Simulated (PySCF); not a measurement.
# Assigning NMR signals

Bonds: Cu1-O2, Cu1-O14, Cu1-C16, O2-C3, C3-C4, C3-C8, C4-F5, C4-F6, C4-F7, C8-C9, C9-C10, C9-O14, C10-F11, C10-F12, C10-F13, C16-O17. C8 carries H15.

PySCF calculation with shieldings: GIAO B3LYP/pcSseg-1 (pcSseg-2 on Cu) and PBE0-D3(BJ)/def2-SVP geometry; non-relativistic Hamiltonian, one conformer, gas phase, one averaged value for each set of equivalent atoms.

Chemical shifts δ = σref − σ; 13C (σref 179.24) against TMS, all at this level.

Question: Assign these signals to the numbered atoms. 13C{1H} NMR (computed): δ 186.3 (C), 179.7 (C), 125.1 (C), 94.9 (CH).

Answer: 
186.3 → C3/C9, carbon bonded to 2 C, O
179.7 → C16, carbon bonded to Cu, O
125.1 → C4/C10, carbon bonded to C, 3 F
94.9 → C8, carbon bonded to 2 C, H

Splittings by 19F in the carbon and heteronuclear signals aren't shown, as no couplings were computed. Shifts are as computed, not scaled to solution data. Of 1328 compounds with measured shifts, 309 miss one by over three times the rms of a fit or turn the order of signals round; such compounds aren't used in these exercises. Signals without a measured value on file couldn't be tested in this way. The averaged O atoms aren't alike in the static structure (σ from -36 to -19 ppm); the average presumes fast exchange among these sites.

Timing: the B3LYP/pcSseg-1 Cu:pcSseg-2 NMR shielding run behind this (17 atoms in its input) took 85 s on 2 threads of Intel Xeon Platinum 8488C, with a peak memory of 2.8 GiB. The host was shared, so the time is rough.
